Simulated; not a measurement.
The mendelevium ion Md35+, configuration [Kr] 4d10 4f14 5s2 5p3 5f1 (not the ground configuration). All-electron calculation, Dirac Kohn-Sham, PBE, spin-unpolarised, spherical densities, finite nucleus; open shells fill j = l - 1/2 first; Fermi nuclear charge, rms radius 5.89 fm (estimated from 0.836 A^(1/3) + 0.57 fm). Program: a radial shooting solver on a logarithmic mesh with Libxc functionals.

Unscreened Slater integrals over Kohn-Sham orbitals (cm^-1). Large and small components are both included. Empty in this configuration: 5d3/2.

F0(5f5/2,5f5/2): 308790
F2(5f5/2,5f5/2): 159500
F4(5f5/2,5f5/2): 109400
F0(5f5/2,5p3/2): 321350
F2(5f5/2,5p3/2): 166490
G2(5f5/2,5p3/2): 157570
G4(5f5/2,5p3/2): 110980
F0(5f5/2,5p1/2): 334640
G2(5f5/2,5p1/2): 150730
F0(5f5/2,5s1/2): 336400
G3(5f5/2,5s1/2): 122140
F0(5f5/2,5d3/2): 317340
F2(5f5/2,5d3/2): 163980
G1(5f5/2,5d3/2): 202890
G3(5f5/2,5d3/2): 130940
F0(5p3/2,5p3/2): 336930
F2(5p3/2,5p3/2): 180250
F0(5p3/2,5p1/2): 352670
G2(5p3/2,5p1/2): 172860
F0(5p3/2,5s1/2): 354760
G1(5p3/2,5s1/2): 222400
F0(5p3/2,5d3/2): 332040
F2(5p3/2,5d3/2): 175720
G1(5p3/2,5d3/2): 222750
G3(5p3/2,5d3/2): 142880
F0(5p1/2,5p1/2): 372600
F0(5p1/2,5s1/2): 375140
G1(5p1/2,5s1/2): 257760
F0(5p1/2,5d3/2): 346990
G1(5p1/2,5d3/2): 216180
F0(5s1/2,5s1/2): 377830
F0(5s1/2,5d3/2): 348930
G2(5s1/2,5d3/2): 166900
F0(5d3/2,5d3/2): 327600
F2(5d3/2,5d3/2): 172300

The calculation behind this took 0.19 s on one thread (processor not recorded).
